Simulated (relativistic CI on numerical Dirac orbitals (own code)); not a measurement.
## Level scheme of Bh106+

Calculated at this level of theory: Dirac equation for one electron, model QED (radiative potential, 1s self-energy scaled to tabulated hydrogen-like ionisation energies) (own radial code, finite nucleus).

CI space: 1s, 2s, 2p, 3s, 3p, 3d, 4s, 4p, 4d, 4f, 5s, 5p, 5d, 5f, 5g, 6s, 6p, 6d. Levels of other configurations are missing.

The lowest level is 1s ²S1/2, with 100 % of that term; Hund's rules for 1s give ²S with J = 1/2, in agreement.

| No. | Configuration | Term | J | E (eV) | % | Landé g | Lifetime (s) |
| --- | --- | --- | --- | --- | --- | --- | --- |
| 1 | 1s | ²S | 1/2 | 0 | 100 | 1.509 |  |
| 2 | 2p | ²P° | 1/2 | 139974 | 100 | 0.535 | 1.15e-17 |
| 3 | 2s | ²S | 1/2 | 140213 | 100 | 1.872 |  |
| 4 | 2p | ²P° | 3/2 | 149799 | 100 | 1.250 | 1.47e-17 |
| 5 | 3p | ²P° | 1/2 | 169137 | 100 | 0.611 | 4.48e-17 |
| 6 | 3s | ²S | 1/2 | 169207 | 100 | 1.947 | 3.51e-16 |
| 7 | 3d | ²D | 3/2 | 172061 | 100 | 0.761 | 8.91e-17 |
| 8 | 3p | ²P° | 3/2 | 172068 | 100 | 1.296 | 4.56e-17 |
| 9 | 3d | ²D | 5/2 | 172718 | 100 | 1.165 | 1.13e-16 |
| 10 | 4p | ²P° | 1/2 | 178879 | 100 | 0.636 | 1.12e-16 |
| 11 | 4s | ²S | 1/2 | 178907 | 100 | 1.972 | 5.87e-16 |
| 12 | 4d | ²D | 3/2 | 180088 | 100 | 0.778 | 1.99e-16 |
| 13 | 4p | ²P° | 3/2 | 180090 | 100 | 1.313 | 1.04e-16 |
| 14 | 4f | ²F° | 5/2 | 180368 | 100 | 0.837 | 4.91e-16 |
| 15 | 4d | ²D | 5/2 | 180369 | 100 | 1.180 | 2.54e-16 |
| 16 | 4f | ²F° | 7/2 | 180498 | 100 | 1.124 | 5.31e-16 |
| 17 | 5p | ²P° | 1/2 | 183202 | 100 | 0.647 | 2.24e-16 |
| 18 | 5s | ²S | 1/2 | 183216 | 100 | 1.984 | 1.00e-15 |
| 19 | 5d | ²D | 3/2 | 183809 | 100 | 0.786 | 3.77e-16 |
| 20 | 5p | ²P° | 3/2 | 183810 | 100 | 1.320 | 2.01e-16 |
| 21 | 5f | ²F° | 5/2 | 183953 | 100 | 0.844 | 9.28e-16 |
| 22 | 5d | ²D | 5/2 | 183953 | 100 | 1.188 | 4.83e-16 |
| 23 | 5g | ²G | 7/2 | 184020 | 100 | 0.876 | 1.68e-15 |
| 24 | 5f | ²F° | 7/2 | 184020 | 100 | 1.131 | 1.01e-15 |
| 25 | 5g | ²G | 9/2 | 184059 | 100 | 1.099 | 1.74e-15 |
| 26 | 6p | ²P° | 1/2 | 185477 | 100 | 0.653 | 3.95e-16 |
| 27 | 6s | ²S | 1/2 | 185485 | 100 | 1.990 | 1.61e-15 |
| 28 | 6d | ²D | 3/2 | 185823 | 100 | 0.790 | 6.41e-16 |
| 29 | 6p | ²P° | 3/2 | 185824 | 100 | 1.325 | 3.44e-16 |
| 30 | 6d | ²D | 5/2 | 185906 | 100 | 1.192 | 8.21e-16 |

Energies count from the lowest computed level; ° marks odd parity; lifetimes are radiative, by E1, M1, E2, M2, E3 decay to levels of this space only; some are left blank where a channel outside the calculation adds to the decay or the decay crosses a small, uncertain gap.

The run behind this took 4.5 s of wall time on one thread (processor not recorded).
